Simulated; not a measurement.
Cost and result up the ladder for GaMe2(k2-BH4) (C2H10BGa) (14 atoms). Charge 0, multiplicity 1. Geometry: r2SCAN-D4/def2-SVP.

Cartesian coordinates in Å:
```
Ga 0.089 0.158 -0.159
C -1.255 1.335 -0.951
H -0.947 2.390 -0.881
H -2.227 1.217 -0.451
H -1.385 1.103 -2.021
C 2.012 -0.010 -0.464
H 2.459 -0.740 0.227
H 2.518 0.959 -0.329
H 2.211 -0.342 -1.496
B -0.717 -1.253 1.347
H -1.898 -1.235 1.612
H 0.026 -2.034 1.895
H -0.263 -0.072 1.591
H -0.623 -1.476 0.080
```

Hardware A = 2 threads of AMD EPYC 7R13 on a shared host; B = 2 threads of AMD EPYC 7R13 on a shared host and a share (18 GiB) of an NVIDIA H100 80GB HBM3. Times are rough, and most runs start from the orbitals of an earlier one. ωB97X-V/def2-TZVP serves as the yardstick here, not as an exact answer. Differences are given only for rows in sets of like size (and for xTB, whose basis is part of the method), since another set adds its own error. Binding counts from free atoms at the same level (Ga doublet, C triplet, H doublet, B doublet; other spins of the atoms weren't run), without zero-point energy or a counterpoise term.

Correlated methods freeze 12 core orbitals; core or outer-core shells of Ga are correlated, in sets that lack core-valence functions.

Correlated methods converge slowly with the basis.

```csv
level,functions,wall time,binding energy per atom (eV),difference from ωB97X-V/def2-TZVP (eV)
PBE-D4/def2-SVP [A],124,2 s,3.51,–
revPBE-D4/def2-TZVP [A],201,2.5 s,3.43,-0.05
HF/def2-TZVP [A],201,2.5 s,2.67,-0.81
PBE0-D4/def2-SVP [A],124,2.8 s,3.50,–
PBE-D4/def2-TZVP (with forces) [A],201,3.1 s,3.50,0.01
PBE0-D4/def2-TZVP [A],201,3.8 s,3.48,0.00
r2SCAN-D4/def2-TZVP [A],201,4.7 s,3.50,0.01
CCSD(T)/def2-TZVP [B],201,8.5 s,3.38,-0.10
ωB97X-V/def2-TZVP [A],201,10 s,3.48,0.00
```
